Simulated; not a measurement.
Values are calculated unless marked as measured or tabulated.
Cr4+, configuration [Ar] 3d1 4s1 (not the ground configuration). Level of theory: scalar-relativistic Kohn-Sham, PBE, spin-polarised, spherical densities, finite nucleus; open shells are filled with parallel spins first; Fermi nuclear charge, rms radius 3.6452 fm (a radial shooting solver on a logarithmic mesh with Libxc functionals).

Normalised radial functions P(r) = r R(r), r in bohr:

| r | 2p down | 3d down |
|---|---|---|
| 0.002384 | 0.0027 | 0.0000 |
| 0.002709 | 0.0034 | 0.0000 |
| 0.003079 | 0.0043 | 0.0000 |
| 0.0035 | 0.0055 | 0.0000 |
| 0.003977 | 0.0070 | 0.0000 |
| 0.004521 | 0.0089 | 0.0000 |
| 0.005138 | 0.0114 | 0.0000 |
| 0.005839 | 0.0145 | 0.0000 |
| 0.006637 | 0.0184 | 0.0000 |
| 0.007543 | 0.0234 | 0.0001 |
| 0.008642 | 0.0301 | 0.0001 |
| 0.009822 | 0.0381 | 0.0001 |
| 0.01116 | 0.0482 | 0.0002 |
| 0.01269 | 0.0609 | 0.0002 |
| 0.01442 | 0.0768 | 0.0004 |
| 0.01639 | 0.0966 | 0.0005 |
| 0.01863 | 0.1211 | 0.0007 |
| 0.02117 | 0.1513 | 0.0011 |
| 0.02406 | 0.1884 | 0.0015 |
| 0.02735 | 0.2336 | 0.0022 |
| 0.03108 | 0.2881 | 0.0031 |
| 0.03533 | 0.3535 | 0.0044 |
| 0.04015 | 0.4311 | 0.0062 |
| 0.04563 | 0.5219 | 0.0087 |
| 0.05186 | 0.6268 | 0.0122 |
| 0.05895 | 0.7461 | 0.0170 |
| 0.067 | 0.8792 | 0.0235 |
| 0.07614 | 1.0244 | 0.0323 |
| 0.08654 | 1.1785 | 0.0441 |
| 0.09836 | 1.3367 | 0.0597 |
| 0.1118 | 1.4924 | 0.0801 |
| 0.1281 | 1.6456 | 0.1082 |
| 0.1456 | 1.7676 | 0.1421 |
| 0.1654 | 1.8569 | 0.1842 |
| 0.188 | 1.9030 | 0.2357 |
| 0.2137 | 1.8971 | 0.2972 |
| 0.2429 | 1.8339 | 0.3690 |
| 0.2761 | 1.7131 | 0.4504 |
| 0.3138 | 1.5404 | 0.5397 |
| 0.3566 | 1.3273 | 0.6341 |
| 0.4053 | 1.0907 | 0.7294 |
| 0.4606 | 0.8502 | 0.8203 |
| 0.5236 | 0.6254 | 0.9010 |
| 0.595 | 0.4312 | 0.9646 |
| 0.6763 | 0.2765 | 1.0035 |
| 0.7686 | 0.1633 | 1.0115 |
| 0.8736 | 0.0880 | 0.9852 |
| 0.9929 | 0.0427 | 0.9249 |
| 1.128 | 0.0185 | 0.8345 |
| 1.283 | 0.0070 | 0.7215 |
| 1.458 | 0.0023 | 0.5959 |
| 1.657 | 0.0006 | 0.4683 |
| 1.898 | 0.0001 | 0.3407 |
| 2.157 | 0.0000 | 0.2358 |
| 2.452 | 0.0000 | 0.1507 |
| 2.787 | 0.0000 | 0.0880 |
| 3.167 | 0.0000 | 0.0465 |
| 3.6 | 0.0000 | 0.0220 |
| 4.091 | 0.0000 | 0.0092 |
| 4.65 | 0.0000 | 0.0033 |
| 5.285 | 0.0000 | 0.0010 |
| 6.007 | 0.0000 | 0.0003 |
| 6.827 | 0.0000 | 0.0001 |

2p down: eigenvalue -634.76 eV, 0 radial nodes, <r> = 0.260 bohr, 90 % of the charge inside 0.426 bohr. 3d down (empty): eigenvalue -65.011 eV, 0 radial nodes, <r> = 0.970 bohr, 90 % of the charge inside 1.57 bohr.

Run time: the run behind this took 0.16 s (wall time) on one thread (processor not recorded).
